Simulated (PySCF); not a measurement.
# Astatine: highly charged ions in a basis for the neutral atom

At(6+) [Xe] 4f14 5d10 6s1, At(7+) [Xe] 4f14 5d10. Computed with PySCF 2.14 in def2-TZVP with the def2 core potential (60 electrons) (6s5p3d2f, 50 functions), with scalar relativity through the core potential. No spin-orbit coupling, so a gap to NIST mixes the basis error with missing relativistic terms.

Changed run: basis of the neutral atom used for a highly charged ion. This setting is unsound on purpose.

```json
{"species": "At(6+)", "method": "UHF", "sound run (hartree)": "not run", "changed run (hartree)": "-253.65446", "converged": "yes"}
{"species": "At(6+)", "method": "M06-L", "sound run (hartree)": "not run", "changed run (hartree)": "-254.74447", "converged": "yes"}
{"species": "At(6+)", "method": "r2SCAN", "sound run (hartree)": "not run", "changed run (hartree)": "-254.64214", "converged": "yes"}
{"species": "At(7+)", "method": "UHF", "sound run (hartree)": "not run", "changed run (hartree)": "-250.52475", "converged": "yes"}
{"species": "At(7+)", "method": "M06-L", "sound run (hartree)": "not run", "changed run (hartree)": "-251.56589", "converged": "yes"}
{"species": "At(7+)", "method": "r2SCAN", "sound run (hartree)": "not run", "changed run (hartree)": "-251.42960", "converged": "yes"}
```

Ionisation energy of At(6+):

```tsv
method	changed run (eV)	NIST (eV)
UHF	85.164	85.1 ± 2
M06-L	86.493	85.1 ± 2
r2SCAN	87.418	85.1 ± 2
```

The contracted functions were made for the neutral atom and can be too rigid for a highly charged ion.

Time and hardware: 16 of the runs behind this (PySCF) took 0.04 to 2.1 s of wall time each (median 1.4 s), on one thread of Arm Neoverse V1. The hosts were shared, so the times are rough. Work shared with other runs, such as the integrals, isn't counted.
